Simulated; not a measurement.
Reactions of `[OH][GeH]([OH])[GeH3]`.

Computed with an electronic-structure code on PBE0-D4/def2-TZVP structures; ΔE is electronic, products minus reactants. CCSD(T)/CBS adds triple-zeta CCSD(T) − MP2 to the extrapolated MP2 energy (def2 sets, frozen cores). This one scheme is used for every species. DFT in def2-TZVPP. No spin–orbit coupling; open shells (•) take unrestricted orbitals. def2 core potentials past Kr. For Ge, Te outer-core shells are correlated without core-valence functions, which leaves a few kJ/mol of doubt a bond. Scalar relativity is left out up to krypton. Each species was taken in one conformer, which may not be the lowest. Close contacts that the SMILES don't draw, and that count in the energies: S···Al 2.50 Å in `[AlH2][CH](S)O[SiH3]`.

```
                                                                                             reaction  CCSD(T)/CBS(def2) (eV)
`[OH][GeH]([OH])[GeH3]` + `[AlH2][CH](S)O[SiH3]` → `[AlH2][CH](S)[GeH3]` + `[OH][GeH]([OH])[O][SiH3]`                   -1.20
                                                `[OH][GeH]([OH])[GeH3]` → `[OH][GeH2][OH]` + `[GeH2]`                       ?
                                     `[OH][GeH]([OH])[GeH3]` + GeH₄ → `[OH][GeH]([GeH3])[GeH3]` + H₂O                    0.04
                                               `[OH][GeH]([OH])[GeH3]` → `[OH][GeH][GeH3]`• + `[OH]`•                    4.71
                `[OH][GeH]([OH])[GeH3]` + `[CH3][AlH][SH]` → `[CH3][AlH][S][GeH3]` + `[OH][GeH2][OH]`                   -0.23
                                                      `[OH][GeH]([OH])[GeH3]` → GeH₄ + `[OH][Ge][OH]`                    0.62
                  `[OH][GeH]([OH])[GeH3]` + `F[CH2][AlH2]` → `[AlH2][GeH3]` + `[OH][GeH]([OH])[CH2]F`                       ?
                                                 `[OH][GeH]([OH])[GeH3]` → `[OH][GeH3]` + `[OH][GeH]`                    1.54
          `[OH][GeH]([OH])[GeH3]` + `C[SiH](N)[TeH]` → `[CH3][Ge]([OH])([OH])[GeH3]` + `N[SiH2][TeH]`                   -0.01
                              `[OH][GeH]([OH])[GeH3]` + `O[SiH3]` → `[OH][GeH]([OH])[O][SiH3]` + GeH₄                       ?
```

**Question.** Fill in the missing values. (An estimate is asked.)

**Answer.** The program gave: `[OH][GeH]([OH])[GeH3]` → `[OH][GeH2][OH]` + `[GeH2]`: +2.05 eV; `[OH][GeH]([OH])[GeH3]` + `F[CH2][AlH2]` → `[AlH2][GeH3]` + `[OH][GeH]([OH])[CH2]F`: -0.06 eV; `[OH][GeH]([OH])[GeH3]` + `O[SiH3]` → `[OH][GeH]([OH])[O][SiH3]` + GeH₄: -0.46 eV.

Largest T1 diagnostic: 0.016, for `[OH][GeH]`.

Wall-clock times of runs on species here (2 to 13 atoms): PBE0-D4/def2-TZVPP single point (23 runs), 0.2 to 28 s each on 2 to 4 threads, plus one NVIDIA H100 GPU for one of the runs; CCSD(T)/def2-TZVPP single point (23 runs), 0.3 s to 4.5 min each on 2 to 4 threads, plus one NVIDIA H100 GPU for 4 of the runs; PBE0-D4/def2-TZVP relaxation (23 runs), 0.8 s to 2.1 min each on 2 to 4 threads, plus one NVIDIA H100 GPU for 4 of the runs; PBE0-D4/def2-TZVP vibrational analysis (16 runs), 0.8 s to 2.4 min each on 2 to 4 threads. They ran on various AMD EPYC, Arm Neoverse and Intel Xeon processors (where recorded). Some hosts and some GPUs were shared, and the program was a development build.
